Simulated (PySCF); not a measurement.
Two species compared at the same levels of theory.

First species: C₆H₄BrNO₂.
SMILES: `O=[N+]([O-])c1ccccc1Br`

Second species: C2H5FOSi.
Atom-mapped SMILES: `[CH3:1][C:2](=[O:3])[SiH2:4][F:5]` (hydrogens: H6, H7, H8 on C1; H9, H10 on Si4)

Geometry (PBE0-D3(BJ)/def2-SVP, Å), atoms numbered from 1 in this order:
```xyz
10
C2H5FOSi angstrom
C     -1.4832    0.0900    0.1492
C     -0.2386   -0.0618   -0.6735
O     -0.2468   -0.1933   -1.8786
Si     1.5125   -0.0660    0.1218
F      1.3971    0.1585    1.7324
H     -1.5268   -0.7044    0.9125
H     -2.3737    0.0510   -0.4936
H     -1.4516    1.0446    0.7001
H      2.1507   -1.3852   -0.1340
H      2.3085    1.0464   -0.4611
```

Levels: CAM-B3LYP/def2-SVPD for dipole moment, HOMO energy, LUMO energy, HOMO–LUMO gap, static isotropic polarisability and electronic spatial extent ⟨r²⟩ about the centre of nuclear charge; TDDFT CAM-B3LYP/def2-SVPD for lowest singlet excitation; PBE0-D3(BJ)/def2-SVP for rotational constant A and rotational constant C. Geometries: PBE0-D3(BJ)/def2-SVP. All species are isolated and taken at one optimised geometry, non-relativistic unless stated. Electronic properties by PySCF.

The conformers computed, where there is a choice (atom-mapped SMILES and torsion angles):
- `[O:1]=[N+:2]([O-:3])[c:4]1[cH:5][cH:6][cH:7][cH:8][c:9]1[Br:10]`: O1–N2–C4–C5 -143°
- `[CH3:1][C:2](=[O:3])[SiH2:4][F:5]`: C1–C2–Si4–F5 -2°

Q: Which has the higher S1 energy?

A: The first: 4.02 eV against 3.59 eV, a difference of 0.43 eV.

Q: Which of the two has the higher HOMO energy, and by how much?

A: The second: -8.73 eV against -8.92 eV, a difference of 0.19 eV.

Q: Which has the higher rotational constant C?

A: The second: 2.008 GHz against 0.545 GHz, a difference of 1.463 GHz.

Q: Which of the two has the higher static isotropic polarisability, and by how much?

A: The first: 106.1 au against 53.9 au, a difference of 52.2 au.

Q: Which has the higher rotational constant A?

A: The second: 6.681 GHz against 1.264 GHz, a difference of 5.417 GHz.

Q: Which has the higher LUMO energy?

A: The second: -0.37 eV against -1.54 eV, a difference of 1.17 eV.

Q: Which of the two has the higher HOMO–LUMO gap, and by how much?

A: The second: 8.36 eV against 7.38 eV, a difference of 0.98 eV.

Q: Which of the two has the higher ⟨r²⟩, and by how much?

A: The first: 1866 bohr² against 588 bohr², a difference of 1278 bohr².

On the first: The polarisability is 15.72 Å³ as a volume (1 au = 0.148185 Å³), or 1.08 au for each of the 98 electrons. The principal polarisabilities are 65.0, 117.9 and 135.4 au; their mean is the isotropic value. Relativistic effects, spin–orbit coupling among them, are left out although an element past zinc is present.

On the second: The polarisability is 7.99 Å³ as a volume (1 au = 0.148185 Å³), or 1.12 au for each of the 48 electrons. No computed singlet falls in the visible range (750 to 380 nm, 1.65 to 3.26 eV); S1 lies 0.33 eV above its blue end.

Wall times with 10 to 14 atoms in the input: TDDFT CAM-B3LYP/def2-SVPD (2 runs), 95 s to 2.4 min each; PBE0-D3(BJ)/def2-SVP geometry optimisation (2 runs), 66 s to 4.8 min each. They ran on one thread of Arm Neoverse V1 or Intel Xeon at 2.5 GHz. Each time covers all that its run computed. The hosts were shared with other jobs, which can slow a run.
